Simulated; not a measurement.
Results of a calculation; reference values are marked as such.
All-electron atom: the rhodium ion Rh2+ in [Kr] 4d7.

Code: a radial shooting solver on a logarithmic mesh with Libxc functionals. Model: scalar-relativistic Kohn-Sham, TASK exchange with Perdew-Wang LDA correlation, spin-polarised, spherical densities, finite nucleus; open shells are filled with parallel spins first (spin-orbit coupling, left out, can overturn this in heavy ions); meta-GGA in the generalised Kohn-Sham scheme; Fermi nuclear charge, rms radius 4.4945 fm.

Energy parts (Ry):
| part | energy |
|---|---|
| total | -9565.36027 |
| kinetic | 9904.54378 |
| electron-nucleus | -23026.32313 |
| Hartree | 3831.06013 |
| exchange-correlation | -274.64105 |

Orbitals (lengths in bohr, moments of r in powers of bohr; r(90%) holds 90 % of the orbital's charge):
orbital,occ.,eigenvalue (Ry),<r^4>,r(90%),<r>
1s up,1,-1698.425,5.397e-06,0.0586,0.03266
1s down,1,-1698.426,5.397e-06,0.0586,0.03266
2s up,1,-248.8650,0.0009762,0.220,0.1421
2s down,1,-248.8104,0.0009760,0.220,0.1421
2p up,3,-223.1013,0.0006994,0.202,0.1238
2p down,3,-223.0604,0.0006991,0.202,0.1238
3s up,1,-46.19269,0.04718,0.576,0.3908
3s down,1,-46.16972,0.04714,0.576,0.3908
3p up,3,-37.66941,0.05101,0.589,0.3904
3p down,3,-37.64168,0.05092,0.588,0.3904
3d up,5,-24.00072,0.05130,0.588,0.3703
3d down,5,-23.95195,0.05109,0.588,0.3702
4s up,1,-7.91577,1.853,1.44,0.9875
4s down,1,-7.71826,1.837,1.44,0.9855
4p up,3,-5.48660,2.857,1.61,1.084
4p down,3,-5.27095,2.819,1.60,1.080
4d up,5,-1.98577,10.07,2.19,1.409
4d down,2,-1.73903,11.22,2.23,1.422

The highest occupied level is 4d down at -23.661 eV. Spin moment in Bohr magnetons: 3. The density falls to 0.001 e/bohr^3 at r = 3.34 bohr.

Empty levels of this run are not shown, since the potential may be unsettled where no density lies.

Timing: the run behind this took 0.29 s on one thread of Arm Neoverse N1. The host was shared with other jobs, which can slow a run.
